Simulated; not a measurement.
Two members of one family (BH3 adduct), computed with an electronic-structure code in the gas phase. The two geometries come from different levels. Binding counts from free atoms in the multiplicity of their measured ground term, without zero-point energy. The structures are stationary points that may keep the symmetry of their start.

First: B(OMe2)H3 (singlet, charge 0, PBE-D4/def2-SVP geometry).

```xyz
13

B    -1.515    0.105   -0.275
O     0.131    0.054   -0.399
C     0.692   -1.231   -0.084
C     0.793    1.141    0.271
H     0.155   -1.968   -0.705
H     0.538   -1.465    0.992
H     1.772   -1.224   -0.331
H     0.647    1.060    1.369
H     1.870    1.119    0.016
H     0.322    2.068   -0.099
H    -1.794    1.223   -0.694
H    -1.733   -0.061    0.929
H    -1.879   -0.821   -0.991
```

| level | HOMO (eV) | LUMO (eV) | gap (eV) | binding per atom (eV) |
| --- | --- | --- | --- | --- |
| PBE-D4/def2-SVP | -6.24 | 0.13 | 6.37 | 3.75 |
| B3LYP-D4/6-31G | -7.32 | 1.23 | 8.55 | 3.61 |
| PBE0-D4/def2-SVP | -7.67 | 1.12 | 8.78 | 3.70 |
| PBE0-D4/def2-TZVP | -7.80 | 0.65 | 8.45 | 3.67 |
| LC-ωPBE/def2-TZVP | -10.65 | 2.78 | 13.43 | 3.65 |

Second: B(SeMe2)H3 (singlet, charge 0, PBE0-D4/def2-SVP geometry).

Cartesian coordinates in Å:
```
B 1.663 -0.610 0.464
Se -0.395 -0.801 0.330
C -0.692 -0.348 -1.526
C -0.979 0.872 1.101
H -0.122 0.559 -1.764
H -1.765 -0.210 -1.715
H -0.312 -1.187 -2.123
H -0.389 1.688 0.664
H -2.053 1.014 0.926
H -0.778 0.812 2.178
H 2.061 -1.566 -0.185
H 1.860 -0.711 1.666
H 1.901 0.488 -0.017
```

Problem. Estimate the same table for the second.

Solution. 
```csv
level,HOMO (eV),LUMO (eV),gap (eV),binding per atom (eV)
PBE-D4/def2-SVP,-6.41,-0.71,5.70,3.59
B3LYP-D4/6-31G,-7.36,0.11,7.47,3.48
PBE0-D4/def2-SVP,-7.65,0.22,7.87,3.56
PBE0-D4/def2-TZVP,-7.68,-0.01,7.67,3.54
LC-ωPBE/def2-TZVP,-10.33,2.23,12.56,3.50
```

Wall-clock times with 13 atoms in the input: B3LYP-D4/6-31G single point (2 runs), 0.55 to 0.95 s each; PBE-D4/def2-SVP single point (2 runs), 0.65 to 1.1 s each; PBE0-D4/def2-SVP single point (2 runs), 0.75 to 1.2 s each; LC-wPBE/def2-TZVP single point (2 runs), 1.3 to 2.2 s each; PBE0-D4/def2-TZVP single point (6 runs), 2.4 to 8 s each; PBE0-D4/def2-SVP relaxation, 9 s; PBE-D4/def2-SVP relaxation, 14 s. They ran on 4 threads of Arm Neoverse V2. Each time covers all that its run computed. The hosts were shared, and the program was a development build.
